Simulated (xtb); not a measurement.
xtb input (GFN2-xTB):

```bash
xtb mol.xyz --gfn 2 --ohess tight --chrg 0 --uhf 1
```
mol.xyz:
```
19

C      2.61541477     0.14430377    -0.58294570
C      1.12208991     0.56933425    -0.88932634
C      0.10623446    -0.13665212    -0.05844936
C      0.20748675     0.21659012     1.46213375
C     -1.31143606     0.25479849    -0.52909783
C     -2.43503151    -0.55344710     0.10584757
H      2.84331327     0.55294574     0.40284977
H      3.25129015     0.64855386    -1.28540424
H      2.67707783    -0.90843821    -0.60855670
H      0.98214410     0.33884538    -1.94550434
H      0.20443244    -1.23360843    -0.13530184
H      1.24673586    -0.02820503     1.83196222
H     -0.47559501    -0.28019714     2.04765892
H      0.09034824     1.30315167     1.63520906
H     -1.33112013     0.00439832    -1.61981588
H     -1.47721664     1.33574426    -0.45945685
H     -2.26629331    -1.65014080     0.04759031
H     -2.59163121    -0.27985407     1.16165771
H     -3.41002019    -0.32829786    -0.38401104
```

Output:

```
-----------------------------------------------------------
     |                   =====================                   |
     |                           x T B                           |
     |                   =====================                   |
     |                         S. Grimme                         |
     |          Mulliken Center for Theoretical Chemistry        |
     |                    University of Bonn                     |
      -----------------------------------------------------------

   xtb is free software: you can redistribute it and/or modify it under
   the terms of the GNU Lesser General Public License as published by
   the Free Software Foundation, either version 3 of the License, or
   (at your option) any later version.

   xtb is distributed in the hope that it will be useful,
   but WITHOUT ANY WARRANTY; without even the implied warranty of
   MERCHANTABILITY or FITNESS FOR A PARTICULAR PURPOSE.  See the
   GNU Lesser General Public License for more details.

   Cite this work as:
   * C. Bannwarth, E. Caldeweyher, S. Ehlert, A. Hansen, P. Pracht,
     J. Seibert, S. Spicher, S. Grimme, WIREs Comput. Mol. Sci., 2020, 11,
     e01493. DOI: 10.1002/wcms.1493

   for GFN2-xTB:
   * C. Bannwarth, S. Ehlert and S. Grimme., J. Chem. Theory Comput., 2019,
     15, 1652-1671. DOI: 10.1021/acs.jctc.8b01176
   for GFN1-xTB:
   * S. Grimme, C. Bannwarth, P. Shushkov, J. Chem. Theory Comput., 2017,
     13, 1989-2009. DOI: 10.1021/acs.jctc.7b00118
   for GFN0-xTB:
   * P. Pracht, E. Caldeweyher, S. Ehlert, S. Grimme, ChemRxiv, 2019, preprint.
     DOI: 10.26434/chemrxiv.8326202.v1
   for GFN-FF:
   * S. Spicher and S. Grimme, Angew. Chem. Int. Ed., 2020, 59, 15665-15673.
     DOI: 10.1002/anie.202004239

   for ALPB and GBSA implicit solvation:
   * S. Ehlert, M. Stahn, S. Spicher, S. Grimme, J. Chem. Theory Comput.,
     2021, 17, 4250-4261. DOI: 10.1021/acs.jctc.1c00471

   for ddCOSMO and CPCM-X implicit solvation:
   * M. Stahn, S. Ehlert, S. Grimme, J. Phys. Chem. A,
     2023, XX, XXXX-XXXX. DOI: 10.1021/acs.jpca.3c04382

   for DFT-D4:
   * E. Caldeweyher, C. Bannwarth and S. Grimme, J. Chem. Phys., 2017,
     147, 034112. DOI: 10.1063/1.4993215
   * E. Caldeweyher, S. Ehlert, A. Hansen, H. Neugebauer, S. Spicher,
     C. Bannwarth and S. Grimme, J. Chem. Phys., 2019, 150, 154122.
     DOI: 10.1063/1.5090222
   * E. Caldeweyher, J.-M. Mewes, S. Ehlert and S. Grimme, Phys. Chem. Chem. Phys.
     2020, 22, 8499-8512. DOI: 10.1039/D0CP00502A

   for sTDA-xTB:
   * S. Grimme and C. Bannwarth, J. Chem. Phys., 2016, 145, 054103.
     DOI: 10.1063/1.4959605

   in the mass-spec context:
   * V. Asgeirsson, C. Bauer and S. Grimme, Chem. Sci., 2017, 8, 4879.
[...]
 projected vibrational frequencies (cm⁻¹)
eigval :       -0.00    -0.00    -0.00    -0.00     0.00     0.00
eigval :       24.17    57.66    66.45   194.98   204.49   247.54
eigval :      302.23   341.73   419.58   461.31   500.29   804.72
eigval :      860.32   928.31   973.29   981.91   987.13  1013.74
eigval :     1077.59  1116.34  1137.21  1165.98  1188.37  1248.39
eigval :     1267.38  1299.26  1337.93  1377.00  1394.40  1398.63
eigval :     1414.24  1464.58  1487.68  1489.53  1495.66  1500.89
eigval :     1505.42  1514.53  2874.96  2909.01  2954.33  2966.95
eigval :     2981.26  3023.77  3026.90  3029.86  3032.04  3033.60
eigval :     3039.29  3044.44  3098.09
 reduced masses (amu)
   1:  8.83   2: 10.03   3:  9.38   4: 10.00   5:  9.49   6:  9.50   7:  7.66   8:  1.83
   9:  6.20  10:  2.71  11:  4.52  12:  4.95  13:  7.45  14:  6.44  15:  8.34  16:  7.51
  17:  7.00  18:  3.62  19:  5.80  20:  6.15  21:  2.58  22:  6.10  23:  3.44  24:  4.13
  25:  8.88  26:  7.10  27:  8.15  28:  6.60  29:  6.27  30:  3.84  31:  3.07  32:  3.26
  33:  4.76  34:  6.48  35:  3.41  36:  2.86  37:  3.13  38:  1.65  39:  1.76  40:  1.76
  41:  1.64  42:  1.73  43:  1.57  44:  1.56  45:  1.79  46:  1.74  47:  1.58  48:  1.96
  49:  1.50  50:  1.70  51:  1.94  52:  1.79  53:  1.79  54:  1.91  55:  1.34  56:  1.52
  57:  1.81
 IR intensities (km·mol⁻¹)
   1:  0.02   2:  0.01   3:  0.01   4:  0.01   5:  0.01   6:  0.01   7:  0.46   8:  1.33
   9:  0.14  10:  0.14  11:  0.34  12:  0.12  13:  0.54  14:  1.52  15:  2.61  16:  5.92
  17:  8.40  18:  5.77  19:  0.60  20:  0.26  21:  6.60  22:  5.77  23:  4.13  24: 15.73
  25:  2.53  26:  0.38  27:  8.16  28:  0.42  29:  0.42  30:  8.51  31:  5.66  32:  3.05
  33:  3.24  34: 12.52  35:  1.32  36:  2.61  37:  0.77  38:  2.82  39:  4.25  40:  0.21
  41:  2.71  42:  1.12  43:  2.57  44:  0.78  45: 35.74  46: 42.25  47: 40.00  48: 44.01
  49: 30.49  50: 21.03  51: 44.69  52: 50.74  53: 15.75  54: 63.30  55: 24.34  56: 54.52
  57: 64.57
 Raman intensities (Ä⁴*amu⁻¹)
   1:  0.00   2:  0.00   3:  0.00   4:  0.00   5:  0.00   6:  0.00   7:  0.00   8:  0.00
   9:  0.00  10:  0.00  11:  0.00  12:  0.00  13:  0.00  14:  0.00  15:  0.00  16:  0.00
  17:  0.00  18:  0.00  19:  0.00  20:  0.00  21:  0.00  22:  0.00  23:  0.00  24:  0.00
  25:  0.00  26:  0.00  27:  0.00  28:  0.00  29:  0.00  30:  0.00  31:  0.00  32:  0.00
  33:  0.00  34:  0.00  35:  0.00  36:  0.00  37:  0.00  38:  0.00  39:  0.00  40:  0.00
  41:  0.00  42:  0.00  43:  0.00  44:  0.00  45:  0.00  46:  0.00  47:  0.00  48:  0.00
  49:  0.00  50:  0.00  51:  0.00  52:  0.00  53:  0.00  54:  0.00  55:  0.00  56:  0.00
  57:  0.00
 output can be read by thermo (or use thermo option).
 writing <g98.out> molden fake output.
 recommended (thermochemical) frequency scaling factor: 1.0
           -------------------------------------------------
          |             Thermodynamic Functions             |
           -------------------------------------------------

c1  symmetry found (for desy threshold:  0.10E+00) used in thermo

          ...................................................
          :                      SETUP                      :
          :.................................................:
          :  # frequencies                          51      :
          :  # imaginary freq.                       0      :
          :  linear?                             false      :
          :  only rotor calc.                    false      :
          :  symmetry                               c1      :
          :  rotational number                       1      :
          :  scaling factor                  1.0000000      :
          :  rotor cutoff                   50.0000000 cm⁻¹ :
          :  imag. cutoff                  -20.0000000 cm⁻¹ :
          :.................................................:

    mode    ω/cm⁻¹     T·S(HO)/kcal·mol⁻¹    T·S(FR)/kcal·mol⁻¹   T·S(vib)
   ------------------------------------------------------------------------
       1     24.17    -1.86589 (  5.18%)    -1.27095 ( 94.82%)    -1.30175
       2     57.66    -1.35236 ( 63.87%)    -1.01395 ( 36.13%)    -1.23010
       3     66.45    -1.26887 ( 75.73%)    -0.97194 ( 24.27%)    -1.19680
       4    194.98    -0.64995 ( 99.57%)    -0.65328 (  0.43%)    -0.64996
       5    204.49    -0.62383 ( 99.64%)    -0.63919 (  0.36%)    -0.62388
       6    247.54    -0.52118 ( 99.83%)    -0.58261 (  0.17%)    -0.52128
   ------------------------------------------------------------------------

   temp. (K)  partition function   enthalpy   heat capacity  entropy
                                   cal/mol     cal/K/mol   cal/K/mol   J/K/mol
 298.15  VIB  0.132E+04             3917.895     23.176     24.878
         ROT  0.197E+06              888.752      2.981     27.209
         INT  0.260E+09             4806.647     26.157     52.088
         TR   0.760E+27             1481.254      4.968     39.222
         TOT                        6287.9010    31.1252    91.3094   382.0387

       T/K    H(0)-H(T)+PV         H(T)/Eh          T*S/Eh         G(T)/Eh
   ------------------------------------------------------------------------
    298.15    0.100204E-01    0.181488E+00    0.433841E-01    0.138103E+00
   ------------------------------------------------------------------------

         :::::::::::::::::::::::::::::::::::::::::::::::::::::
         ::                  THERMODYNAMIC                  ::
         :::::::::::::::::::::::::::::::::::::::::::::::::::::
         :: total free energy         -19.263858638822 Eh   ::
         ::.................................................::
         :: total energy              -19.401962122605 Eh   ::
         :: zero point energy           0.171467139056 Eh   ::
         :: G(RRHO) w/o ZPVE           -0.033363655273 Eh   ::
         :: G(RRHO) contrib.            0.138103483782 Eh   ::
         :::::::::::::::::::::::::::::::::::::::::::::::::::::

optimized geometry written to: xtbopt.xyz

           -------------------------------------------------
          | TOTAL ENERGY              -19.401962122605 Eh   |
          | TOTAL ENTHALPY            -19.220474575558 Eh   |
          | TOTAL FREE ENERGY         -19.263858638822 Eh   |
          | GRADIENT NORM               0.000141722482 Eh/α |
          | HOMO-LUMO GAP               9.834512418392 eV   |
           -------------------------------------------------

------------------------------------------------------------------------
------------------------------------------------------------------------
 total:
 SCF:
 ANC optimizer:
 analytical hessian:
Note: The following floating-point exceptions are signalling: IEEE_UNDERFLOW_FLAG IEEE_DENORMAL
normal termination of xtb
```
